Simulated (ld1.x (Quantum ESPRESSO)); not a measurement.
## What one change does to a pseudopotential (Po (Z = 84), TM)

- Element: Po
- Generator: ld1.x (Quantum ESPRESSO) 7.5
- Type: norm-conserving Troullier–Martins (Kleinman–Bylander form)
- Functional: PBE
- Relativity: fully relativistic
- Frozen core: [Xe] 4f14 5d10
- Valence charge: 6
- Reference configuration: 6s2 6p4
- Partial waves: 6s (bound): rc 1.55 bohr; 6p (bound): rc 1.65 bohr; 6d channel at 0.4 Ry: rc 1.75 bohr
- Local potential: all-electron potential smoothed inside 1.55 bohr (lloc = -2)
- Core correction: none

Open shells are filled in proportion to 2j + 1 (rel_dist='average').

Change: core correction a·sin(br)/r model core inside 1.78 bohr.

Cutoffs: the cutoffs (Ry, on a coarse ladder) from which the occupation-weighted sum of valence levels, in a spherical-Bessel basis at the reference potential, stays within 10 and 1 mRy of its value at 400 Ry; they do not see the model core or the augmentation charge, which bear on the density cutoff. Errors are all-electron minus pseudo energies relative to the spin-unpolarised reference configuration.

Problem. Predict the effect on cutoff, ghosts and configuration errors.

Solution. The potential gets neither clearly harder nor softer (100 Ry and 160 Ry → 100 Ry and 160 Ry); both files keep a bound ghost (d, s); the number of tests that count goes from 7 to 6; of the 6 tests that both files solve, the error grows in 0 and shrinks in 6 by more than 15 % and 0.3 meV (median size 113.7 → 11.6 meV). Exchange and correlation are not linear in the density, so unscreening with the valence charge alone errs where core and valence overlap; a model core restores that term. A model core, the more so a compact one, raises the density cutoff, which this test does not measure.

| quantity | base | changed |
| --- | --- | --- |
| cutoff, loose | 100 Ry | 100 Ry |
| cutoff, tight | 160 Ry | 160 Ry |
| bound ghosts | d3/2, d5/2, s | d3/2, d5/2, s |
| tests counted (converged, no solver errors) | 7 of 7 | 6 of 7 |
| error for 6s2 6p3, meV [ΔE 9.39 eV] | +19 | +6.6 |
| error for 6s2 6p2, meV [ΔE 26.58 eV] | +140 | +29 |
| error for 6s2 6p1, meV [ΔE 52.33 eV] | +494 | +68 |
| error for 6s2 6p3.5, meV [ΔE 3.77 eV] | +3.7 | +1.5 |
| error for 6s1 6p4, meV [ΔE 21.25 eV] | +171 | +17 |
| error for 6s1 6p5, meV [ΔE 11.17 eV] | +88 | -1.9 |
| s: phases at 1.89 bohr within 0.05 rad from the reference energy up to (Ry; the scan ends near 5) | -1.1 | -1.1 |
| p1/2: phases at 1.89 bohr within 0.05 rad from the reference energy up to (Ry; the scan ends near 5) | 0.2 | 0.2 |
| p3/2: phases at 1.89 bohr within 0.05 rad from the reference energy up to (Ry; the scan ends near 5) | 0.2 | 0.2 |
| d3/2: phases at 1.89 bohr within 0.05 rad from the reference energy up to (Ry; the scan ends near 5) | 1.3 | 1.3 |
| d5/2: phases at 1.89 bohr within 0.05 rad from the reference energy up to (Ry; the scan ends near 5) | 1.3 | 1.3 |

Changed file: Tests not counted: 6s2 6p0 (solver errors, printed error -13.3 eV). A true bound ghost makes a file unfit for plane-wave use even where its test errors are small: the radial tests pick states by their node count and pass the ghost by. Where a test does run into it, the solver fails or the error is huge.

The phases are scanned on a grid, which can step over a narrow ghost, so a range of agreement may be shorter than given.

Timing: of two timed runs behind this, the shorter took 3.5 s of wall time and the longer 5.6 s, on one thread (processor not recorded).
